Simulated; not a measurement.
Reaction (formal hydrolysis of the Si–O bond): `CN[Si](F)(Cl)OC` + H₂O → `CN[Si](O)(F)Cl` + CH₃OH

Calculated with an electronic-structure code (gas phase, PBE0-D4/def2-TZVP geometries, no zero-point term in ΔE). CCSD(T)/CBS adds triple-zeta CCSD(T) − MP2 to the extrapolated MP2 energy (def2 sets, frozen cores). This one scheme is used for every species. Each species was taken in one conformer, which may not be the lowest.

```
          species  CCSD(T)/CBS(def2) energy (Eh)
`CN[Si](F)(Cl)OC`                    -1059.04067
              H₂O                      -76.37941
 `CN[Si](O)(F)Cl`                    -1019.80093
            CH₃OH                     -115.61712
```

**Question.** Work out ΔE.

**Answer.** ΔE = (-1019.80093) + (-115.61712) − (-1059.04067) − (-76.37941) = 0.00203 Eh = +0.06 eV.

Largest T1 diagnostic among the species: 0.010.

In def2-TZVPP, CCSD(T) changes the Hartree–Fock value by +0.07 eV (the triples alone add +0.01 eV) and MP2 changes it by +0.08 eV. The D4 term adds +0.07 eV with B3LYP and +0.05 eV with PBE0; it sums over pairs of atoms, weighted by their polarisabilities, and B3LYP, whose exchange is more repulsive, gets the larger term.

B3LYP here is the variant with VWN-RPA as its local correlation; programs differ in this.

Wall times of runs on species here: PBE0-D4/def2-TZVP relaxation (4 runs), 0.8 to 47 s each. They ran on 2 to 4 threads of AMD EPYC 7R13 or Arm Neoverse V2 (where recorded), plus one NVIDIA H100 GPU for one of the runs. Some shared hosts and GPUs; development build.
